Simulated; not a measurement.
`[BH2][Zn][OH]` + CH₃OH → `C[O][Zn][OH]` + BH₃ at 400 K and 1 bar (cleavage of the Zn–B bond).

Program: an electronic-structure code. Geometries: PBE0-D4/def2-TZVP. ΔE: electronic, gas phase. CCSD(T)/CBS adds triple-zeta CCSD(T) − MP2 to the extrapolated MP2 energy (def2 sets, frozen cores). This one scheme is used for every species. Scalar relativity is left out up to krypton. Each species was taken in one conformer, which may not be the lowest.

```json
{"species": "`[BH2][Zn][OH]`", "CCSD(T)/CBS energy (Eh)": "-1880.12839", "H − E (kJ/mol)": "109.2", "S (J/(mol·K))": "325.7"}
{"species": "CH₃OH", "CCSD(T)/CBS energy (Eh)": "-115.61712", "H − E (kJ/mol)": "151.2", "S (J/(mol·K))": "252.6"}
{"species": "`C[O][Zn][OH]`", "CCSD(T)/CBS energy (Eh)": "-1969.20515", "H − E (kJ/mol)": "171.4", "S (J/(mol·K))": "364.7"}
{"species": "BH₃", "CCSD(T)/CBS energy (Eh)": "-26.55200", "H − E (kJ/mol)": "82.6", "S (J/(mol·K))": "199.4"}
```

H − E and S are ideal-gas, rigid-rotor, harmonic terms from PBE0-D4/def2-TZVP, for one conformer and one mirror image of each species. 1 Eh = 2625.50 kJ/mol, R = 8.31446 J/(mol·K).

Task: By hand: ΔE, ΔH, ΔS and ΔG.

Result: ΔE = (-1969.20515) + (-26.55200) − (-1880.12839) − (-115.61712) = -0.01164 Eh = -30.6 kJ/mol. Δ(H − E) = 171.4 + 82.6 − 109.2 − 151.2 = -6.4, so ΔH = -37.0 kJ/mol. ΔS = 364.7 + 199.4 − 325.7 − 252.6 = -14.2 J/(mol·K). ΔG = -37.0 − 400 × (-14.2)/1000 = -31.3 kJ/mol.

Task: By hand: the equilibrium constant, and the temperature at which ΔG would vanish if ΔH and ΔS stayed fixed.

Result: log₁₀ K = −ΔG/(RT ln 10) = 4.1. ΔG = 0 at ΔH/ΔS = 2606 K, far beyond where these terms or the molecules hold.

The number of gas molecules stays the same, so ΔS is small and ΔH decides. A doubt of 5 kJ/mol in ΔE shifts log₁₀ K by 0.7 here. Other conformers and mirror images would add mixing entropy, several J/(mol·K) or more a flexible species. These are equilibria of isolated gas molecules and say nothing of rates. Largest T1 diagnostic: 0.017 (customary marks: 0.02 for closed shells, 0.045 for open ones).

Wall times of runs on species here (4 to 8 atoms): PBE0-D4/def2-TZVP relaxation (4 runs), 2 to 36 s each; PBE0-D4/def2-TZVP vibrational analysis (4 runs), 3.5 to 81 s each. They ran on 2 to 4 threads of Arm Neoverse V1 (where recorded). Some hosts were shared with other jobs. The program was a development build.
